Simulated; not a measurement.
The numbers below are computed, except where a source is named.
Question: These are the eigenvalues of the occupied orbitals of an atom or ion with whole-number occupations (hartree). Code: a radial shooting solver on a logarithmic mesh with Libxc functionals. Model: scalar-relativistic Kohn-Sham, PBE, spin-unpolarised, spherical densities, point nucleus.

| orbital | eigenvalue |
|---|---|
| 1s | -3745.899 |
| 2s | -778.4451 |
| 2p | -678.0536 |
| 3s | -274.0869 |
| 3p | -245.4231 |
| 3d | -219.2960 |
| 4s | -135.5000 |

Which element is it, and in what charge state? The configuration may be excited.

Answer: Z = 86, radon, charge +56: Rn56+ in [Ar] 3d10 4s2. The list shows which subshells hold electrons but not how many an open one holds; the 1s level, -3745.9 hartree, gives Z - s = 86.6 by -(Z - s)^2/2, which with screening and relativity narrows Z to a few neighbours, and the depths of the outer levels then fix element, charge and occupations together.

Timing: the run behind this took 0.12 s on one thread (processor not recorded).
